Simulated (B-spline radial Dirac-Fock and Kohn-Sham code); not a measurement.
Scattering functions of Mo⁺

System: the Mo⁺ ion, [Kr] 4d3 5s2 (an excited configuration).

Calculated with a radial finite-basis atomic code, using Dirac-Fock densities. f₀ is the Fourier transform of the spherical electron density, S the Waller-Hartree incoherent function, and s = sin θ/λ. The electron scattering factor follows from the Mott-Bethe formula f_e = 0.023934 Å⁻¹·(Z − f₀)/s².

```
s (Å⁻¹)      f₀       S  f_e (Å)
      0  41.000   0.000        –
   0.03  40.678   0.467   35.147
   0.04  40.436   0.801   23.388
   0.05  40.136   1.195   17.849
   0.07  39.384   2.091   12.777
   0.09  38.483   3.023   10.393
   0.12  36.973   4.337    8.356
   0.15  35.404   5.524    7.016
   0.19  33.363   7.009    5.726
   0.25  30.534   9.130    4.391
   0.33  27.216  11.682    3.249
   0.42  24.108  14.249    2.428
   0.55  20.680  17.444    1.687
   0.71  17.535  20.438    1.162
   0.92  14.122  23.453    0.788
   1.19  10.539  26.619    0.532
   1.54   7.584  29.802    0.347
      2   5.813  32.707    0.217
   2.59   4.675  35.099    0.133
   3.35   3.439  37.030    0.082
   4.34   2.241  38.442    0.051
   5.62   1.490  39.347    0.031
   7.28   1.129  39.975    0.018
```

f₀ starts at the number of electrons, 41, and has fallen to half at s ≈ 0.56 Å⁻¹. The sum of ⟨r²⟩ over the electrons is 49.43 bohr². For an ion f_e diverges as s goes to zero, because of the net charge.
